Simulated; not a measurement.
# Reading a saddle point

A first-order saddle point of C3H8AlF, singlet, PBE0-D4/def2-TZVP, with one imaginary mode of 647i cm⁻¹:

Al1  (-0.718, 0.362, 0.152)
C2  (0.869, -0.784, 0.973)
C3  (0.162, -1.713, 0.211)
H4  (-1.124, -1.004, -0.717)
C5  (-0.058, 1.806, -0.974)
F6  (-1.827, 0.589, 1.376)
H7  (1.809, -0.392, 0.604)
H8  (0.679, -0.718, 2.039)
H9  (0.552, -2.069, -0.735)
H10  (-0.567, -2.367, 0.676)
H11  (-0.874, 2.274, -1.529)
H12  (0.669, 1.433, -1.699)
H13  (0.428, 2.581, -0.376)
(Å)

Computed with an electronic-structure code (basis: def2-TZVPP and def2-QZVPP); correlated methods freeze the cores. Extrapolation: Hartree–Fock as exp(−7.88 √X), correlation as X^−2.97.

(1) Which contacts change along the imaginary mode, and what lies on either side? (Judge from chemistry; the calculation decides.)

(2) Which side is lower, and how far does the saddle lie above each? (To be estimated.)

The T1 diagnostic stays at or below 0.015.

Results:

(1) The calculation gives: The step is C₃H₈AlF ([CH3][CH2][Al]([CH3])[F]) → CH₄AlF ([CH3][AlH][F]) + C₂H₄ (C=C), with the molecules in contact on both sides. Shortening one way: Al1–H4; lengthening the same way: Al1–C2, C3–H4.
```csv
pair,one side (Å),saddle (Å),other side (Å)
Al1–H4,3.17,1.67,1.59
Al1–C2,1.95,2.12,2.54
C3–H4,1.09,1.74,2.82
```

(2) Computed: The side with Al1–C2, C3–H4 short is lower by 92.4 kJ/mol; the saddle lies 161.9 kJ/mol above it and 69.5 kJ/mol above the other (CCSD(T) at an estimated basis limit (MP2 extrapolated from triple and quadruple zeta, plus CCSD(T) − MP2 in triple zeta); electronic energies).

Such eliminations are a main way in which metal alkyl precursors decompose in metal-organic vapour deposition.

Labels in which every atom is bracketed show which atoms are joined, not bond orders.

For scale, one of the runs: CCSD(T)/def2-TZVPP, 278 basis functions, launched by `dft run in.yaml --threads 8 --pin off --events-out ev --progress --plain --max-ram 19148MiB`. The run took 66 s on 8 CPU threads of a Oxide Virtual Turin-like (shared host), with 7.9 GiB of host memory at its peak.
